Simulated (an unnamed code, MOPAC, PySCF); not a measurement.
Constitutional and geometric isomers with formula C3H5N. Isolated molecules, 0 K electronic values unless said otherwise. One relaxed conformer stands for each flexible species; it need not be the lowest. Strings in code marks are SMILES.

Quantity: electronic energy of isomers of C3H5N relative to `CCC#N`, in kcal/mol. Semi-empirical values (MOPAC) are differences of heats of formation.

Level 1: frozen-core MP2/cc-pVTZ // PBE0-D4/def2-TZVP (unnamed code)
Level 2: HF/3-21G // PBE0-D4/def2-TZVP (PySCF)
Level 3: AM1 // PBE0-D4/def2-TZVP (MOPAC)
Level 4: PM3 // PBE0-D4/def2-TZVP (MOPAC)

| species | level 2 | level 3 | level 4 |
|---|---|---|---|
| `C#CCN` | 48.6 | 33.3 | 28.4 |
| `CC#CN` | 39.8 | 27.4 | 24.0 |
| `C=C=NC` | 39.0 | 32.0 | 26.8 |
| `N=C1CC1` | 57.4 | 35.3 | 31.9 |
| `C#CNC` | 49.2 | 41.6 | 34.3 |
| `C=C=CN` | 48.5 | 29.2 | 28.5 |
| `CC=C=N` | 36.5 | 21.9 | 21.6 |
| `C1=CNC1` | 63.0 | 52.5 | 32.7 |

Question: What does level 1 give for each, and how far do the other levels lie from it on average?

Answer: 
- `C#CCN`: 43.2
- `CC#CN`: 39.7
- `C=C=NC`: 35.6
- `N=C1CC1`: 43.1
- `C#CNC`: 50.4
- `C=C=CN`: 43.5
- `CC=C=N`: 30.5
- `C1=CNC1`: 44.6
Mean absolute difference from level 1, which has limits of its own, over these rows (drawn at random from the members that have all these levels): level 2 6.73 kcal/mol, level 3 9.16 kcal/mol, level 4 12.8 kcal/mol.
